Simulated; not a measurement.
Species: No80+. Configuration: [Ar] 3d4.

All-electron calculation, Dirac Kohn-Sham, exchange-only PBE, spin-unpolarised, spherical densities, finite nucleus; open shells fill j = l - 1/2 first; Fermi nuclear charge, rms radius 5.9 fm (estimated from 0.836 A^(1/3) + 0.57 fm). Program: a radial shooting solver on a logarithmic mesh with Libxc functionals.

Energy parts (eV):
| part | energy |
|---|---|
| total | -792053.57 |
| kinetic | 1087467.97 |
| electron-nucleus | -1953322.87 |
| Hartree | 82531.25 |
| exchange | -8729.91 |

Orbitals (lengths in bohr, moments of r in powers of bohr; r(90%) holds 90 % of the orbital's charge):
| orbital | occ. | eigenvalue (eV) | <r^2> | r(90%) | small-component weight |
|---|---|---|---|---|---|
| 1s1/2 | 2 | -156326.4 | 0.0001929 | 0.0218 | 1.63e-01 |
| 2s1/2 | 2 | -35761.51 | 0.002760 | 0.0760 | 3.96e-02 |
| 2p1/2 | 2 | -34930.33 | 0.001845 | 0.0650 | 3.98e-02 |
| 2p3/2 | 4 | -28376.50 | 0.002968 | 0.0802 | 3.22e-02 |
| 3s1/2 | 2 | -13627.85 | 0.01679 | 0.178 | 1.49e-02 |
| 3p1/2 | 2 | -13285.04 | 0.01474 | 0.170 | 1.48e-02 |
| 3p3/2 | 4 | -11578.16 | 0.01968 | 0.194 | 1.27e-02 |
| 3d3/2 | 4 | -11108.12 | 0.01423 | 0.170 | 1.25e-02 |
| 3d5/2 | 0 | -10769.38 | 0.01548 | 0.177 | 1.20e-02 |
| 4s1/2 | 0 | -7021.609 | 0.06135 | 0.330 | 7.39e-03 |
| 4p1/2 | 0 | -6871.097 | 0.05827 | 0.325 | 7.33e-03 |
| 4p3/2 | 0 | -6222.559 | 0.07150 | 0.358 | 6.58e-03 |

The highest occupied level is 3d3/2 at -11108.1 eV. Summed over all electrons, <r^2> = 0.2201 bohr^2, which gives a Langevin (diamagnetic) susceptibility term of -0.174 x 10^-6 cm^3/mol.

The calculation behind this took 0.07 s of wall time on one thread (processor not recorded).
